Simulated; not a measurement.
Coulomb parameter of the 6d shell of the seaborgium ion Sg3+ in the model configuration [Rn] 5f14 6d1 7p2, as a second difference U = [E(n + 1) + E(n - 1) - 2 E(n)] / (1)^2 with all orbitals relaxed. "Bare": the charge of the atom changes with n. "Screened": the 7p shell takes up the change at fixed total charge, which measures U(6d,6d) + U(7p,7p) - 2 U(6d,7p). Calculated with a radial shooting solver on a logarithmic mesh with Libxc functionals: scalar-relativistic Kohn-Sham, r2SCAN, spin-unpolarised, spherical densities, finite nucleus; meta-GGA in the generalised Kohn-Sham scheme; Fermi nuclear charge, rms radius 5.97 fm (estimated from 0.836 A^(1/3) + 0.57 fm).

[
 {"case": "start", "configuration": "[Rn] 5f14 6d1 7p2", "E - E(n) (eV)": "0.000"},
 {"case": "bare +1", "configuration": "[Rn] 5f14 6d2 7p2", "E - E(n) (eV)": "-29.258"},
 {"case": "bare -1", "configuration": "[Rn] 5f14 7p2", "E - E(n) (eV)": "40.018"},
 {"case": "screened +1", "configuration": "[Rn] 5f14 6d2 7p1", "E - E(n) (eV)": "-10.925"},
 {"case": "screened -1", "configuration": "[Rn] 5f14 7p3", "E - E(n) (eV)": "11.985"}
]

U(bare) = 10.760 eV, U(screened by 7p) = 1.060 eV, against the Slater integral F0(6d,6d) = 13.066 eV with frozen orbitals.

Timing: 5 timed runs behind this took 0.15 to 0.18 s of wall time each (median 0.17 s), on one thread of Arm Neoverse V2. The hosts were shared with other jobs.
